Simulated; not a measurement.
Values are calculated unless marked as measured or tabulated.
Excited configurations of Po III: one electron is placed in a higher orbital outside [Hg] 6p1. The ground configuration is [Hg] 6p2. Code: a radial shooting solver on a logarithmic mesh with Libxc functionals. Model: Dirac Kohn-Sham, PBE, spin-unpolarised, spherical densities, point nucleus; open shells are shared between the two j in proportion to 2j + 1. Excitation = E - E(ground); binding = E(ion) - E, where the ion is the core of charge +3; n* = 3/sqrt(2 binding) in atomic units, and the quantum defect is n - n*. Eigenvalue and <r> are those of j = l + 1/2.

| outer orbital | excitation (eV) | binding (eV) | n* | quantum defect | eigenvalue (eV) | <r> (bohr) |
|---|---|---|---|---|---|---|
| 5f | 16.577 | 9.172 | 3.654 | 1.346 | -6.630 | 4.294 |
| 6d | 12.213 | 13.536 | 3.008 | 2.992 | -10.619 | 3.809 |
| 6f | 19.559 | 6.190 | 4.448 | 1.552 | -5.026 | 8.006 |
| 7s | 11.203 | 14.545 | 2.901 | 4.099 | -12.300 | 4.396 |
| 7p | 14.412 | 11.336 | 3.287 | 3.713 | -9.340 | 5.448 |
| 7d | 18.117 | 7.632 | 4.006 | 2.994 | -6.384 | 7.419 |
| 7f | 21.475 | 4.273 | 5.353 | 1.647 | -3.586 | 12.66 |

The Delta-SCF ionisation energy is 25.749 eV (NIST Atomic Spectra Database: 27 eV, semi-empirical). Self-interaction in the functional shifts the binding energies and quantum defects, so they are the method's values and not measured ones. Spin polarisation and multiplet splitting are left out, so open shells lie too high by an amount that depends on their filling. Sharing an open shell by 2j + 1 raises it above the true ground level by a part of the spin-orbit splitting, which enters the differences from NIST.

Beside tabulated values, note that spin-unpolarised runs miss the spin-polarisation part of the exchange energy of open shells.

Time and hardware: 9 timed runs behind this needed 0.26 to 0.36 s of wall time each (median 0.31 s), on one thread (processor not recorded).
